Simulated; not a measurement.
Reactions of CH7InSi (`[SiH3][CH2][InH2]`).

Calculated with an electronic-structure code (gas phase, PBE0-D4/def2-TZVP geometries, no zero-point term in ΔE). CCSD(T)/CBS adds triple-zeta CCSD(T) − MP2 to the extrapolated MP2 energy (def2 sets, frozen cores). This one scheme is used for every species. DFT in def2-TZVPP. Elements past krypton have def2 core potentials. For Ge, In, Mg outer-core shells are correlated without core-valence functions, which leaves a few kJ/mol of doubt a bond. Scalar relativity is left out up to krypton. One conformer a species, not always the lowest. Close contacts that the SMILES don't draw, and that count in the energies: In···N 2.39 Å in `N[SiH2][NH][InH2]`.

| reaction | ωB97X-V (kJ/mol) |
| --- | --- |
| `[SiH3][CH2][InH2]` + `[OH][GeH]([OH])[OH]` → `[OH][GeH]([OH])[O][SiH3]` + `[CH3][InH2]` | -91 |
| `[SiH3][CH2][InH2]` + `C#CO` → `C#COC[SiH3]` + `[InH3]` | 85 |
| `[SiH3][CH2][InH2]` + `[OH][Mg][N]([SiH3])[SiH3]` → `[SiH3][O][Mg][N]([SiH3])[SiH3]` + `[CH3][InH2]` | -110 |
| `[SiH3][CH2][InH2]` + `N=C(O)O` → `N=C(O)[O][InH2]` + `C[SiH3]` | -72 |
| `[SiH3][CH2][InH2]` + `B1CO1` → `[InH2][B]1CO1` + `C[SiH3]` | -19 |
| `[SiH3][CH2][InH2]` + `OCF` → `FCO[SiH3]` + `[CH3][InH2]` | -72 |
| `[SiH3][CH2][InH2]` + `B[SiH2]O` → `B[SiH2]OC[SiH3]` + `[InH3]` | 93 |
| `[SiH3][CH2][InH2]` + `[InH3]` → `[SiH3][InH2]` + `[CH3][InH2]` | -20 |
| `[SiH3][CH2][InH2]` + `[CH3][Ge][OH]` → `[CH3][Ge][O][SiH3]` + `[CH3][InH2]` | -88 |
| `[SiH3][CH2][InH2]` + `N[SiH2]N` → `N[SiH2][NH][InH2]` + `C[SiH3]` | -65 |

Task: Give the CCSD(T)/CBS values in the same order. (Estimate.)

Result: the program gave: -88, 103, -112, -71, -13, -68, 112, -20, -86, -70 kJ/mol.

Largest T1 diagnostic: 0.016, for `B1CO1`.

Wall-clock times of runs on species here (4 to 15 atoms): PBE0-D4/def2-TZVPP single point (23 runs), 0.45 to 6.5 s each on 2 to 4 threads, plus one NVIDIA H100 GPU for one of the runs; PBE0-D4/def2-TZVP vibrational analysis (21 runs), 10 s to 7.9 min each on 2 to 4 threads, plus one NVIDIA H100 GPU for 2 of the runs. They ran on various AMD EPYC, Arm Neoverse and Intel Xeon processors (where recorded). Some hosts and some GPUs were shared, and the program was a development build.
